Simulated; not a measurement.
`CC(C)(C)[SiH3]` + `N=C(N)O` → `N=C(N)O[SiH3]` + `CC(C)C`  (ligand exchange at the Si–C bond)

Isolated molecules relaxed with PBE0-D4/def2-TZVP; ΔE leaves out vibrations. CBS: MP2 limit from def2 TZ/QZ plus the TZ coupled-cluster correction, frozen cores. Functionals use def2-TZVPP. B3LYP here is the variant with VWN-RPA as its local correlation; programs differ in this. One conformer a species, not always the lowest.

(1) Is it downhill or uphill in electronic energy at CCSD(T)/CBS, and by how much? (Best estimate.)

(2) What do these levels give: PBE-D4, PBE0-D4, B3LYP, CCSD/def2-TZVPP, MP2/def2-QZVPP, CCSD/CBS(def2)? (Best estimate.)

Largest T1 diagnostic among the species: 0.013.

Answers

(1) The calculation gave: Downhill: ΔE = -0.99 eV.

(2) The program gave: PBE-D4 -0.86, PBE0-D4 -0.90, B3LYP -1.10, CCSD/def2-TZVPP -1.02, MP2/def2-QZVPP -0.98, CCSD/CBS(def2) -1.03 eV.

From PBE to PBE0 (25 % exact exchange), in def2-TZVPP and without D4, ΔE moves by −0.04 eV. Leaving LDA and LC-ωPBE aside and taking each functional with its dispersion term where it has one, the values, not all of them listed here, spread over 0.25 eV, from BHLYP-D4 to revPBE-D4. LDA lies +0.06 eV from PBE without D4. The D4 term adds +0.08 eV with B3LYP and +0.04 eV with PBE0; it sums over pairs of atoms, weighted by their polarisabilities, and B3LYP, whose exchange is more repulsive, gets the larger term.

Wall times of runs on species here (8 to 17 atoms): revPBE-D4/def2-TZVPP single point (4 runs), 1.2 to 1.9 s each; PBE0-D4/def2-TZVPP single point (4 runs), 1.4 to 2.8 s each; MP2/def2-QZVPP single point (4 runs), 13 to 29 s each; PBE0-D4/def2-TZVP vibrational analysis (3 runs), 64 to 91 s each. They ran on 2 to 4 threads of various Arm Neoverse and Intel Xeon processors. The hosts were shared with other jobs. The program was a development build.
